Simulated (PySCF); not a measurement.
Gas-phase equilibrium of 1 mol SF₆, 34 mol O₂ at 1200 K and 0.100 bar, among 22 species (S₂O, SO₂, SF₆, O₂, F₂, O, S₂, SF, SOF₂, S₆, F, FO, O₃, SO, S₈, SF₂, S, SF₃, F₂O, SF₄, SF₅, SO₃). Only gases are allowed; each row takes one source of thermochemistry for all species, and Cantera finds the minimum.

Energies from PySCF (xtb for GFN2), thermal terms from the rigid-rotor harmonic-oscillator model, ideal gas at 1 bar. † marks an energy on the PBE0/def2-TZVP geometry and frequencies; other levels use their own. MP2 freezes the core. 6-31G* has spherical d functions here. Open shells (unrestricted) among the columns below: O₂ (multiplicity 3), O (multiplicity 3, electronic degeneracy 9), F (multiplicity 2, electronic degeneracy 6), SO (multiplicity 3); the rest are closed-shell singlets. GFN2 has no spin-polarisation term. Spin-orbit splitting is ignored; it lowers the true energy and changes the entropy of O, F. MP2 isn't extrapolated to the basis-set limit. The harmonic model lacks anharmonicity and excited electronic states, which grow with temperature; levels with a mode under 35 cm⁻¹ are left out. Strong static correlation: O₃.

Molecules larger than those listed are left out. Table species left out: FO2, FS2F (FSSF), SO2F2, S2F2 (SSF2).

With GFN2-xTB thermochemistry: O₂ 0.0026, O₃ 0.95, O <1e-12, F 0.00038, SF₆ 0.042, SO <1e-12.

Q: How far does the composition move with the other sources (HF/6-31G*, MP2/def2-SVP†, PBE0/def2-SVP†, r2SCAN/def2-TZVP†, ωB97M-V/def2-TZVP†)?

A: 
```csv
thermochemistry,x O₂,x O₃,x O,x F,x SF₆,x SO
GFN2-xTB,0.0026,0.95,<1e-12,0.00038,0.042,<1e-12
HF/6-31G*,0.0034,<1e-12,0.90,0.081,<1e-12,0.0095
MP2/def2-SVP†,0.95,3.2e-12,1.0e-7,0.017,0.024,3.7e-11
PBE0/def2-SVP†,0.96,<1e-12,2.2e-8,0.0086,0.026,9.4e-12
r2SCAN/def2-TZVP†,0.97,<1e-12,1.3e-8,0.0029,0.028,<1e-12
ωB97M-V/def2-TZVP†,0.97,<1e-12,5.0e-8,0.0051,0.027,<1e-12
```
The most sensitive of these is O₃: it spans a factor of 10^12.0 over these rows; at this temperature one factor of ten is RT ln 10 = 23 kJ/mol.
